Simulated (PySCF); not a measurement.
# C₆ coefficients of unlike pairs at r2SCAN0

Calculated with PySCF 2.14 from the dipole response of each species, C₆(A,B) = (3/π) ∫ α_A(iu) α_B(iu) du, in atomic units, from isotropic polarisabilities. For ions this is the dispersion term alone; charge-induced terms of lower order in 1/R come first.

```csv
species,configuration,basis,relativity,α (bohr³),C₆ (like pair)
Ra⁺,[Rn] 7s1 (2S),aug-cc-pVTZ-X2C (10s9p7d4f),spin-free X2C,115.6,1372
Ba⁺,[Xe] 6s1 (2S),aug-cc-pVTZ-X2C (9s8p6d3f),spin-free X2C,137.2,1547
Rn³⁺,[Xe] 4f14 5d10 6s2 6p3 (4S),aug-cc-pVQZ-PP with ECP60MDF (7s7p5d3f2g),core potential,11.00,79.35
Sc³⁺,[Ar] (1S),"x2c-TZVPPall with one added diffuse shell each of s, p, d, f type (7s6p5d3f1g)",spin-free X2C,2.111,5.510
```

Task: Estimate C₆ for Rn³⁺ with Ba⁺.

Result: The integral gives 253.8. The combination rule 2 C_A C_B / (C_A α_B/α_A + C_B α_A/α_B) gives 220.5 and the geometric mean 350.4.

No spin-orbit coupling is included, so Rn³⁺, close to jj coupling, stand for model states.

The other pairs:

```csv
pair,C₆
"Sc³⁺, Ra⁺",57.47
"Sc³⁺, Rn³⁺",20.23
"Ba⁺, Ra⁺",1448
"Sc³⁺, Ba⁺",55.37
"Rn³⁺, Ra⁺",258.8
```
